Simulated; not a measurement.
Reaction (ligand exchange at the Si–C bond): `C#CC[SiH](F)Cl` + `[SH][GeH3]` → `F[SiH](Cl)[S][GeH3]` + `C#CC`

Isolated molecules relaxed with PBE0-D4/def2-TZVP; ΔE leaves out vibrations. CCSD(T)/CBS adds triple-zeta CCSD(T) − MP2 to the extrapolated MP2 energy (def2 sets, frozen cores). This one scheme is used for every species. For Ge outer-core shells are correlated without core-valence functions, which leaves a few kJ/mol of doubt a bond. Scalar relativity is left out up to krypton. One conformer a species, not always the lowest.

```csv
species,CCSD(T)/def2-TZVPP energy (Eh)
`C#CC[SiH](F)Cl`,-965.09569
`[SH][GeH3]`,-2475.75264
`F[SiH](Cl)[S][GeH3]`,-3324.43539
`C#CC`,-116.43720
```

**Question.** Work out ΔE.

**Answer.** ΔE = (-3324.43539) + (-116.43720) − (-965.09569) − (-2475.75264) = -0.02426 Eh = -0.66 eV. CCSD(T)/CBS gives -0.71 eV.

Largest T1 diagnostic among the species: 0.011.

The D4 term adds −0.05 eV with B3LYP and −0.03 eV with PBE0; it sums over pairs of atoms, weighted by their polarisabilities, and B3LYP, whose exchange is more repulsive, gets the larger term.

B3LYP here is the variant with VWN-RPA as its local correlation; programs differ in this.

Wall-clock times of runs on species here (6 to 10 atoms): PBE0-D4/def2-TZVPP single point (4 runs), 0.75 to 4.8 s each; CCSD(T)/def2-TZVPP single point (4 runs), 7 s to 4.6 min each. They ran on 2 to 4 threads of AMD EPYC 9R45 or Arm Neoverse V1 (where recorded). Some hosts were shared, and the program was a development build.
